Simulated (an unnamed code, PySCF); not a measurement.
Energy difference 3 R1 → P1, each structure at its B3LYP-D3(BJ)/def2-TZVP stationary point, reached from a drawn start (curvature not checked).
R1, H2O (SMILES O) (charge 0, multiplicity 1):
```xyz
3

O      0.0000     0.0000     0.3896
H      0.0000     0.7650    -0.1949
H      0.0000    -0.7650    -0.1949
```
P1, H6O3 (SMILES O.O.O) (charge 0, multiplicity 1):
```xyz
9

O     -0.9862    -0.2238     1.2496
H     -1.1701    -0.0108     0.3124
H     -1.4750    -1.0286     1.4452
O      1.5859     0.0948     0.2323
H      0.8661    -0.1097     0.8616
H      2.2038    -0.6410     0.2737
O     -0.6119     0.3616    -1.4390
H     -0.7266     1.2417    -1.8105
H      0.3139     0.3160    -1.1255
```

P less R. No zero-point or thermal terms. One arrangement of each flexible species, with no search for the lowest. No counterpoise correction.

Frozen-core correlation throughout. CBS: X⁻³ extrapolation of the correlation energy, Hartree–Fock from the larger set.

Run with the unnamed code (Gaussian basis) for Hartree–Fock, density functionals and correlated methods; PySCF for the D3/D4 terms. All values are computed, each at the level named.

### Question
Estimate the reaction energy that B3LYP-D4/def2-TZVPPD returns for this input.

### Answer
-67 kJ/mol

### Question
Give the reaction energy at the level BHLYP-D4/def2-TZVPPD.

### Answer
-68 kJ/mol

### Question
What reaction energy does MP2/CBS(aug-cc-pVTZ, aug-cc-pVQZ) + ΔCCSD(T)/aug-cc-pVTZ give?

### Answer
-67 kJ/mol

The unnamed code is an electronic-structure program.
